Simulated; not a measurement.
Isolated molecules relaxed with PBE0-D4/def2-TZVP; ΔE leaves out vibrations. CCSD(T)/CBS is the MP2 limit (def2-TZVPP, def2-QZVPP) plus CCSD(T) − MP2 in def2-TZVPP, frozen cores. This one scheme is used for every species. Functionals use def2-TZVPP. B3LYP here is the variant with VWN-RPA as its local correlation; programs differ in this. One conformer a species, not always the lowest.

Reaction (ligand exchange at a B–O bond): `OBOCO` + CH₃SH → `CSBO` + `OCO`

| level | ΔE (kJ/mol) |
| --- | --- |
| PBE-D4 | 44.4 |
| r2SCAN-D4 | 52.0 |
| ωB97M-V | 57.0 |
| B2PLYP | 57.9 |
| PBE | 45.4 |
| B3LYP | 59.0 |
| MP2/def2-TZVPP | 53.2 |
| CCSD(T)/def2-TZVPP | 56.6 |

**Question.** What does CCSD(T)/CBS give? (Estimate.)

**Answer.** The calculation gave: +54.3 kJ/mol. The listed levels differ from it by -9.9, -2.3, 2.7, 3.6, -8.9, 4.7, -1.1, 2.3 kJ/mol.

Largest T1 diagnostic among the species: 0.013.

In def2-TZVPP, CCSD(T) changes the Hartree–Fock value by −16.2 kJ/mol (the triples alone add −3.3 kJ/mol) and MP2 changes it by −19.7 kJ/mol. From PBE to PBE0 (25 % exact exchange), in def2-TZVPP and without D4, ΔE moves by +4.1 kJ/mol.

CCSD(T)/CBS has its own doubt, a few kJ/mol and more with outer-core shells, so smaller differences from it don't rank the levels.

Wall times of runs on species here (6 to 10 atoms): PBE0-D4/def2-TZVPP single point (4 runs), 0.35 to 2.4 s each; PBE0-D4/def2-TZVP vibrational analysis (2 runs), 7.5 s to 1.7 min each. They ran on 2 to 4 threads of various AMD EPYC, Arm Neoverse and Intel Xeon processors. The hosts were shared, and the program was a development build.
